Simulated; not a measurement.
**CH3Cl3Ti: where a starting geometry ends**

The starting geometry of this gas-phase triplet was optimised with GFN2-xTB.

```xyz
8

C    -0.6936   -0.2947    0.9041
Cl    2.3806   -1.2515   -0.2860
Cl   -0.3389    0.0505   -2.4092
Cl    1.3198    2.2930    0.0011
Ti    0.8417    0.2541   -0.5846
H    -1.0609   -1.2768    0.5980
H    -0.1763   -0.3086    1.8670
H    -1.4542    0.4870    0.8364
```

Question: Predict what becomes of its bonds when it is optimised with PBE0-D4/def2-SVP.

Answer: It keeps its bonds.

The energy falls by 0.48 eV over 20 steps:

```
step  E − E(last) (eV)
   1             0.480
   3             0.061
   5             0.051
   7             0.044
   9             0.035
  12             0.015
  14             0.003
  16             0.000
  18             0.000
  20             0.000
```

Final geometry (Å):

| atom | x (Å) | y (Å) | z (Å) |
| --- | --- | --- | --- |
| C | -0.8435 | -0.3713 | 0.8531 |
| Cl | 2.6642 | -1.0046 | 0.0326 |
| Cl | -0.4007 | -0.3849 | -2.0978 |
| Cl | 1.1003 | 2.5352 | -0.2187 |
| Ti | 1.0079 | 0.3497 | -0.5049 |
| H | -1.7411 | -0.7998 | 0.4069 |
| H | -0.1015 | -1.0523 | 1.2900 |
| H | -0.8675 | 0.6810 | 1.1655 |

The end wasn't checked by frequencies. Open shells are spin-unrestricted. The triplet needn't be the ground state. Run with an electronic-structure code, 5.1 min on 2 threads of Arm Neoverse V2, with other jobs on the host.
